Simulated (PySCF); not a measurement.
H$_{3}$O$_{2}$ (SMILES O[OH2+]), charge +1, singlet, geometry from GFN2-xTB.

PySCF was given this input:
```python
from pyscf import gto, scf, dft

mol = gto.M(
    atom='''
O     0.13464923    0.56165021   -0.32045018
O    -0.15653641   -0.64820873    0.35880197
H     1.08363793    0.77080803   -0.07973702
H    -0.42483443   -1.31694617   -0.30866757
H    -0.48370607    1.23860633    0.08159027
''',
    basis='aug-cc-pvdz',
    charge=1,
    verbose=4,
)

mf = dft.RKS(mol)
mf.xc = 'wb97x_v'
mf = mf.density_fit(auxbasis='def2-universal-jkfit')
mf.kernel()
```

**Question.** What is the computed nuclear repulsion energy (DF-WB97X-V/aug-cc-pVDZ (PySCF))?

**Answer.** 43.9227 Eh

**Question.** What is the computed total energy (DF-WB97X-V/aug-cc-pVDZ)?

**Answer.** -151.7852 Eh

**Question.** Give the HOMO energy at the level DF-WB97X-V/aug-cc-pVDZ.

**Answer.** -19.97 eV

**Question.** Predict the Mulliken (on the basis functions themselves) charges in atom order from DF-WB97X-V/aug-cc-pVDZ.

**Answer.** O1 -0.02, O2 -0.02, H3 0.38, H4 0.28, H5 0.38

**Question.** What number of basis functions does DF-WB97X-V/aug-cc-pVDZ give?

**Answer.** 73
